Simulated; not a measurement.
Molecular dynamics of C2H6FNSi

Input:

```yaml
crystal:
  periodic: [false, false, false]
  atoms:
    - { symbol: "N", position_ang: [1.270082, 0.046625, 1.871353] }
    - { symbol: C, position_ang: [0.099286, -0.008625, 1.262219] }
    - { symbol: F, position_ang: [-1.033248, 0.628195, 1.721153] }
    - { symbol: C, position_ang: [-0.104152, -0.783174, -0.050218] }
    - { symbol: Si, position_ang: [-0.220771, 0.34859, -1.5594] }
    - { symbol: H, position_ang: [1.092226, 0.666189, 2.734007] }
    - { symbol: H, position_ang: [0.745809, -1.470451, -0.158371] }
    - { symbol: H, position_ang: [-1.02195, -1.385574, 0.032795] }
    - { symbol: H, position_ang: [-1.325789, 1.264521, -1.389656] }
    - { symbol: H, position_ang: [1.006897, 1.095672, -1.705797] }
    - { symbol: H, position_ang: [-0.44299, -0.459068, -2.737486] }
basis:
  gaussian: { orbitals: STO-3G }
hamiltonian:
  xc: r2scan
  dispersion: d4
md:
  timestep: 2.0
  n_steps: 40
  ensemble: nve
  temperature: 1000.0
  initial_velocities: maxwell_boltzmann
  seed: 999499
```

Run as:

```bash
$ dft run input.yaml --threads 1 --pin off --max-ram 2048MiB --backend cpu --events-out ev --progress --plain --runs-dir out
```

It starts from a relaxed structure.

Output, in part (step lines, the closing report, with atoms numbered from 0):

```
md step     0: t =     0.00 fs  T =  1000.0 K  F+E_penalty+E_count = -14076.92311159 eV  E_kin = 1.163340 eV  conserved = -14075.75977160 eV  (22 SCF iters)
[... lines left out ...]
Total energy: -14076.24815800 eV, -517.2925785829 hartree
Atom 0 at     1.165165    -0.094048     2.171545 Å, force    -0.520038    -0.333747     1.825617 eV/Å
Atom 1 at     0.205428    -0.107070     1.267371 Å, force    -0.941449     1.539794    -0.130713 eV/Å
Atom 2 at    -0.857036     0.785651     1.423622 Å, force    -0.227776    -0.663044     0.031074 eV/Å
Atom 3 at     0.132384    -0.826684    -0.085118 Å, force    -3.851692     0.798671    -0.123570 eV/Å
Atom 4 at    -0.420473     0.376943    -1.505902 Å, force     1.927603    -0.444057     0.215744 eV/Å
Atom 5 at     0.665587     0.458836     3.033767 Å, force     1.203997    -0.506464    -1.839037 eV/Å
Atom 6 at     1.056400    -1.244187    -0.317982 Å, force     2.321512    -1.460467    -0.455556 eV/Å
Atom 7 at    -0.701998    -1.635969    -0.025487 Å, force     1.775850     1.220742     0.007574 eV/Å
Atom 8 at    -1.740553     0.832826    -1.170808 Å, force    -0.328446    -0.001237    -0.476825 eV/Å
Atom 9 at     0.515473     1.482707    -1.673816 Å, force    -0.371590     0.054323     0.659534 eV/Å
Atom 10 at    -0.123082    -0.294330    -2.769934 Å, force    -0.987971    -0.204512     0.286158 eV/Å
Dipole moment:    -0.388399     0.020846    -0.252217 e Å
```

The steps, from the saved trajectory:

```tsv
time (fs)	T (K)	potential energy less start (eV)	conserved less start (meV/atom)
0.0	1000	0.000	0.00
2.0	667	0.613	20.47
4.0	667	0.508	10.98
6.0	478	0.700	8.43
8.0	410	0.901	19.46
10.0	565	0.667	14.65
12.0	415	0.900	19.90
14.0	667	0.540	13.87
16.0	437	0.886	20.99
18.0	570	0.522	1.94
20.0	390	0.913	18.45
22.0	359	0.892	13.31
24.0	450	0.721	7.41
26.0	399	0.974	24.92
28.0	667	0.483	8.71
30.0	539	0.724	17.06
32.0	663	0.549	14.29
34.0	504	0.727	13.59
36.0	523	0.672	10.59
38.0	528	0.750	18.26
40.0	511	0.730	14.71
42.0	674	0.499	10.90
44.0	609	0.661	18.77
46.0	648	0.491	7.38
48.0	516	0.697	12.17
50.0	439	0.818	15.10
52.0	481	0.712	9.82
54.0	492	0.733	12.96
56.0	557	0.655	12.69
58.0	515	0.687	11.14
60.0	472	0.750	12.28
62.0	470	0.734	10.67
64.0	334	0.948	15.75
66.0	395	0.803	8.98
68.0	325	0.960	15.89
70.0	484	0.739	12.61
72.0	619	0.513	6.32
74.0	597	0.655	16.90
76.0	679	0.503	11.75
78.0	420	0.882	18.91
80.0	556	0.675	14.37
```

All steps were run. The conserved energy wandered by up to 24.9 meV per atom (net 14.4 meV per atom), which is poor conservation. The temperature averaged 0.51 of the 1000 K drawn at the start: a run that starts near a minimum puts about half its kinetic energy into the potential. A step of 2 fs is long for free X–H stretches (periods near 10 fs) and can bias their spread and the temperature. A run of 0.08 ps of so small a system gives no equilibrium averages. Limits of this set-up: minimal basis.

The same pairs are bonded in the first frame and the last. Pairs count as bonded within 1.25 times the sum of covalent radii (0.12 Å more for H–H).

Last frame:

```xyz
11
Properties=species:S:1:pos:R:3
N 1.165 -0.094 2.171
C 0.205 -0.107 1.267
F -0.857 0.786 1.424
C 0.132 -0.827 -0.085
Si -0.420 0.377 -1.506
H 0.666 0.459 3.034
H 1.056 -1.244 -0.318
H -0.702 -1.636 -0.025
H -1.741 0.833 -1.171
H 0.515 1.483 -1.674
H -0.123 -0.294 -2.770
```

The run took 76 s on 1 thread of Intel(R) Xeon(R) 6975P-C (Granite Rapids), with other jobs on the host, peak memory 0.13 GiB.
